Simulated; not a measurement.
K+, configuration [Ar].

Method: scalar-relativistic Kohn-Sham, BLYP, spin-polarised, spherical densities, finite nucleus; Fermi nuclear charge, rms radius 3.4349 fm; computed with a radial shooting solver on a logarithmic mesh with Libxc functionals.

Energy parts (hartree):
| part | energy |
|---|---|
| total | -602.14916 |
| kinetic | 605.79994 |
| electron-nucleus | -1428.78262 |
| Hartree | 254.30360 |
| exchange-correlation | -33.47008 |

Orbitals (lengths in bohr, moments of r in powers of bohr; r(90%) holds 90 % of the orbital's charge):
| orbital | occ. | eigenvalue (hartree) | <1/r> | <r> | r(90%) | <r^2> |
|---|---|---|---|---|---|---|
| 1s | 2 | -129.7314 | 18.72 | 0.08105 | 0.145 | 0.008836 |
| 2s | 2 | -13.21219 | 3.797 | 0.3879 | 0.605 | 0.1784 |
| 2p | 6 | -10.52659 | 3.701 | 0.3506 | 0.580 | 0.1525 |
| 3s | 2 | -1.51653 | 1.102 | 1.266 | 1.91 | 1.858 |
| 3p | 6 | -0.90922 | 0.9600 | 1.429 | 2.23 | 2.427 |

The highest occupied level is 3p at -24.741 eV. Summed over all electrons, <r^2> = 19.57 bohr^2, which gives a Langevin (diamagnetic) susceptibility term of -15.5 x 10^-6 cm^3/mol. The density falls to 0.001 e/bohr^3 at r = 3.33 bohr.

Time and hardware: the run behind this needed 0.15 s of wall time on one thread (processor not recorded).
